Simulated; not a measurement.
Complexes of Ti with 0 d electrons: PBE-D4/def2-SVP single points on relaxed structures, gas phase. Core potentials for I, no spin–orbit coupling. Binding counts from free atoms in the multiplicity of their measured ground term, without zero-point energy. Names give formal oxidation states. The structures are stationary points that may keep the symmetry of their start.

| species | atoms | state | geometry | HOMO (eV) | LUMO (eV) | gap (eV) | binding per atom (eV) | point group (within 0.1 Å) |
| --- | --- | --- | --- | --- | --- | --- | --- | --- |
| TiCp2(CO3) (C11H10O3Ti) | 25 | singlet | r2SCAN-D4/def2-SVP | -5.61 | -4.01 | 1.60 | 5.40 | – |
| Ti(SMe)F3 (CH3F3STi) | 9 | singlet | PBE0-D4/def2-SVP | -6.38 | -3.58 | 2.79 | 4.54 | – |
| TiCp(OEt)3 (C11H20O3Ti) | 35 | singlet | PBE-D4/def2-SVP | -5.42 | -1.84 | 3.58 | 4.64 | – |
| Ti(C5H4I)Cl3 (C5H4Cl3ITi) | 14 | singlet | PBE-D4/def2-SVP | -6.24 | -3.77 | 2.48 | 4.78 | – |
| Ti(OH)2Cl2 (TiCl2O2H2) | 7 | singlet | r2SCAN-D4/def2-SVP | -7.22 | -3.38 | 3.84 | 4.33 | Cs |
| cis-TiMe2(acac)2 (C12H20O4Ti) | 37 | singlet | PBE-D4/def2-SVP | -5.05 | -2.66 | 2.40 | 4.71 | – |

The gap (eV) runs from 1.60 (TiCp2(CO3)) to 3.84 (Ti(OH)2Cl2).

Run times: 18 of the runs behind this (inputs of 7 to 37 atoms) took 0.95 s to 2.3 min of wall time each (median 9.3 s), on 2 to 6 threads of various AMD EPYC and Arm Neoverse processors, plus one NVIDIA H100 GPU for 9 of the runs. The hosts and some GPUs were shared, and the program was a development build.
